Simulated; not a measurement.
One start relaxed at several levels (unnamed code in def2-TZVP; correlated levels with the program's default frozen cores; the program runs unrestricted): [H3Si2]+, multiplicity 3.

```xyz
5

Si     1.4362    -0.8801     0.2490
Si    -0.6235     0.1864     0.1015
H      2.3023     0.1755    -0.2403
H     -1.4645     1.3395     0.0013
H     -1.6505    -0.8214    -0.1115
```
Charge +1, spin multiplicity 3.

MP2 started from a stationary point reached with r2SCANh/def2-TZVP; CCSD(T) started from a stationary point reached with r2SCANh/def2-TZVP. Bonds are judged by distance (1.2 times the sum of covalent radii, 1.32 for bridging hydrogen, 1.5 where pieces are held stiffly; atoms across a flat four-ring of two O, N, S or halogen bridges, and doubly bridged s-block atoms, are not joined).

The multiplicity alone is fixed; the levels may sit in different spatial states.

| level | first stationary point | lowering from it (kcal/mol) | final structure | point group | Si–Si bonds (Å) | Si–H bonds (Å) | lowest mode (cm⁻¹) | rough cost (core-s, shared machine) |
|---|---|---|---|---|---|---|---|---|
| r2SCANh | minimum | 0.0 | same bonds | Cs | 2.245 | 1.470 to 1.483 | 384 | 70 |
| CAM-B3LYP | minimum | 0.0 | same bonds | Cs | 2.237 | 1.465 to 1.480 | 398 | 60 |
| MP2 | minimum | 0.0 | same bonds | Cs | 2.243 | 1.465 to 1.476 | 401 | 50 (from a pre-relaxed start) |
| CCSD(T) | minimum | 0.0 | same bonds | Cs | ? | ? | ? | 600 (from a pre-relaxed start) |

### Question
Estimate the withheld CCSD(T) entries.

### Answer

- CCSD(T), Si–Si bonds (Å): 2.251
- CCSD(T), Si–H bonds (Å): 1.469 to 1.483
- CCSD(T), lowest mode (cm⁻¹): 392

r2SCANh: At this level the state lies 7.14 kcal/mol above the end found at multiplicity 1.
r2SCANh: At the end point <S²> = 2.01.
CAM-B3LYP: At this level the state lies 13.9 kcal/mol above the end found at multiplicity 1.
CAM-B3LYP: At the end point <S²> = 2.00.
MP2: At this level the state lies 12.7 kcal/mol above the end found at multiplicity 1.
MP2, CCSD(T): At the end point <S²> of the reference = 2.01.
CCSD(T): At this level the state lies 15.6 kcal/mol above the end found at multiplicity 1.
r2SCANh, MP2, CCSD(T): The end found at multiplicity 1 is a different isomer, with one hydrogen bridging the two Si atoms, so these gaps include that rearrangement.
